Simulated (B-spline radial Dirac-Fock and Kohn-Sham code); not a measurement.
## Scattering functions of Tc¹⁶⁺

System: Tc¹⁶⁺ in the configuration [Ar] 3d9.

Calculated with an atomic code on a B-spline grid, using relativistic Hartree-Fock (Dirac-Fock) wave functions, averaged over the configuration. f₀ is the Fourier transform of the spherical electron density, S the Waller-Hartree incoherent function, and s = sin θ/λ.

| s (Å⁻¹) | f₀ | S |
| --- | --- | --- |
| 0 | 27.000 | 0.000 |
| 0.05 | 26.940 | 0.052 |
| 0.06 | 26.914 | 0.074 |
| 0.07 | 26.883 | 0.101 |
| 0.09 | 26.808 | 0.166 |
| 0.12 | 26.660 | 0.294 |
| 0.15 | 26.471 | 0.456 |
| 0.19 | 26.159 | 0.723 |
| 0.25 | 25.567 | 1.225 |
| 0.31 | 24.842 | 1.833 |
| 0.4 | 23.546 | 2.902 |
| 0.51 | 21.711 | 4.378 |
| 0.64 | 19.355 | 6.223 |
| 0.82 | 16.106 | 8.719 |
| 1.04 | 12.640 | 11.426 |
| 1.32 | 9.439 | 14.212 |
| 1.68 | 7.087 | 16.878 |
| 2.13 | 5.676 | 19.227 |
| 2.71 | 4.589 | 21.318 |
| 3.44 | 3.419 | 23.063 |
| 4.37 | 2.307 | 24.372 |
| 5.56 | 1.566 | 25.248 |
| 7.06 | 1.191 | 25.856 |

f₀ starts at the number of electrons, 27, and has fallen to half at s ≈ 0.99 Å⁻¹. The sum of ⟨r²⟩ over the electrons is 3.236 bohr².
